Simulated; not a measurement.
`[NH2][Al]([F])[Cl]` + `FC[SiH3]` → `F[CH]([SiH3])[Al]([F])[Cl]` + NH₃  (formal exchange of groups at the Al–N bond)

Isolated molecules relaxed with PBE0-D4/def2-TZVP; ΔE leaves out vibrations. CCSD(T)/CBS adds triple-zeta CCSD(T) − MP2 to the extrapolated MP2 energy (def2 sets, frozen cores). This one scheme is used for every species. Functionals use def2-TZVPP. HSE06 is defined as in plane-wave codes. One conformer a species, not always the lowest.

`[NH2][Al]([F])[Cl]`:

```xyz
6

N     0.446   -0.706    0.551
Al   -0.369    0.567   -0.322
F    -1.229    1.699    0.499
Cl   -0.273    0.684   -2.396
H     0.434   -0.811    1.552
H     0.991   -1.433    0.117
```

`FC[SiH3]`:

```xyz
8

F     0.901   -1.430   -0.943
C     0.866   -0.441    0.034
Si   -0.805    0.452    0.011
H     1.689    0.256   -0.156
H     1.049   -0.913    1.005
H    -0.780    1.494    1.073
H    -1.900   -0.512    0.284
H    -1.020    1.093   -1.310
```

`F[CH]([SiH3])[Al]([F])[Cl]`:

Z-matrix (Å, degrees):
```
C
Si 1 1.894
Al 1 1.962 2 114.3
F 1 1.406 2 109.5 3 -123.9
H 1 1.100 2 107.1 3 119.6
H 2 1.487 1 107.0 3 -60.5
H 2 1.484 1 110.7 3 179.1
H 2 1.486 1 109.8 3 58.0
F 3 1.642 1 117.7 2 65.1
Cl 3 2.074 1 123.1 2 -113.6
```

NH₃:

```xyz
4

N     0.115    0.255    0.036
H     0.793   -0.485    0.173
H    -0.642    0.089    0.688
H    -0.265    0.141   -0.896
```

Question: Is it downhill or uphill in electronic energy at CCSD(T)/CBS, and by how much? (Best estimate.)

Answer: The calculation gave: Uphill: ΔE = +1.07 eV.

Question: What do these levels give: LDA (SPW92), r2SCAN-D4, r2SCAN0-D4, PBE, revPBE, r2SCAN, HSE06, RPA@PBE/def2-TZVPP, HF/def2-SVP, HF/def2-TZVPP, CCSD(T)/def2-TZVPP, HF/def2-QZVPP? (Estimate.)

Answer: The calculation gave: LDA (SPW92) 0.98, r2SCAN-D4 1.05, r2SCAN0-D4 1.09, PBE 0.96, revPBE 0.97, r2SCAN 1.06, HSE06 1.03, RPA@PBE/def2-TZVPP 1.05, HF/def2-SVP 1.25, HF/def2-TZVPP 1.27, CCSD(T)/def2-TZVPP 1.08, HF/def2-QZVPP 1.28 eV.

Largest T1 diagnostic among the species: 0.012.

From PBE to PBE0 (25 % exact exchange), in def2-TZVPP and without D4, ΔE moves by +0.07 eV. The D4 term adds −0.06 eV with B3LYP and −0.03 eV with PBE0; it sums over pairs of atoms, weighted by their polarisabilities, and B3LYP, whose exchange is more repulsive, gets the larger term.

B3LYP here is the variant with VWN-RPA as its local correlation; programs differ in this.

Wall times of runs on species here (4 to 10 atoms): CCSD(T)/def2-SVP single point (4 runs), 0.51 to 6 s each; r2SCAN0-D4/def2-TZVPP single point (4 runs), 0.86 to 6.5 s each; r2SCAN-D4/def2-TZVPP single point (4 runs), 1.4 to 5.5 s each; MP2/def2-QZVPP single point (3 runs), 9 to 20 s each; PBE0-D4/def2-TZVP relaxation (4 runs), 2.4 to 58 s each; PBE0-D4/def2-TZVP vibrational analysis (4 runs), 7.5 s to 2.6 min each. They ran on 2 to 4 threads of AMD EPYC 7R13 or Arm Neoverse V2 (where recorded). Some hosts were shared with other jobs. The program was a development build.
